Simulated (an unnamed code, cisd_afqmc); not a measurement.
System: GaH₂, charge 0, doublet. GaH2 (SMILES [GaH2], doublet).
B3LYP-D3(BJ)/def2-TZVP minimum from the unnamed code:
```
Ga
H 1 1.6011
H 1 1.6011 2 119.92
```
Charge 0, spin multiplicity 2.

Atomisation energy term by term, kcal/mol (programs: unnamed code, cisd_afqmc). UHF or UKS for unpaired electrons; spin-orbit terms are left out. Correlated methods leave the cores frozen (noble-gas shells, and filled d and f shells in the p block). No relativity. AFQMC/CISD: phaseless, guided by CISD from CCSD amplitudes; bars are statistical, one sigma. Outlying blocks are dropped, and bars are widened where a walk drifts. Over all cases where full CI ran beside it in this data, AFQMC minus full CI had a median of +0.1 mEh and passed +0.4 mEh in a tenth of the cases. CBS(X,Y): correlation extrapolated as X^-3, Hartree-Fock from the larger set (Q,5: extrapolated as (X+1)exp(-9√X)). A bracket is a step between two methods taken in the basis named. For partners of very few electrons the exact lower level stands in for a higher one. The spin of H2Ga ([GaH2], doublet) was assumed, and the state is the lowest solution found for it.

| term | basis | kcal/mol |
|---|---|---|
| Hartree-Fock | CBS(cc-pVQZ,cc-pV5Z) | 86.76 |
| CCSD correlation | CBS(cc-pVQZ,cc-pV5Z) | 25.85 |
| (T) | CBS(cc-pVQZ,cc-pV5Z) | 0.48 |
| CCSDT(Q) - CCSD(T) | cc-pV5Z | 0.12 |
| CCSDTQ - CCSDT(Q) | cc-pVTZ | 0.00 |
| minus zero-point energy | B3LYP-D3(BJ)/def2-TZVP, harmonic | -6.18 |
| sum: D0 |  | 107.0 |

The step beyond CCSD(T) by other levels: CCSDTQ in cc-pVDZ 0.14; AFQMC/CISD in cc-pVDZ 0.13 ± 0.04; CCSDT(Q) in cc-pVDZ 0.14; CCSDTQ in cc-pVTZ 0.12; CCSDT(Q) in cc-pVTZ 0.12; CCSDT(Q) in cc-pVQZ 0.12 kcal/mol.
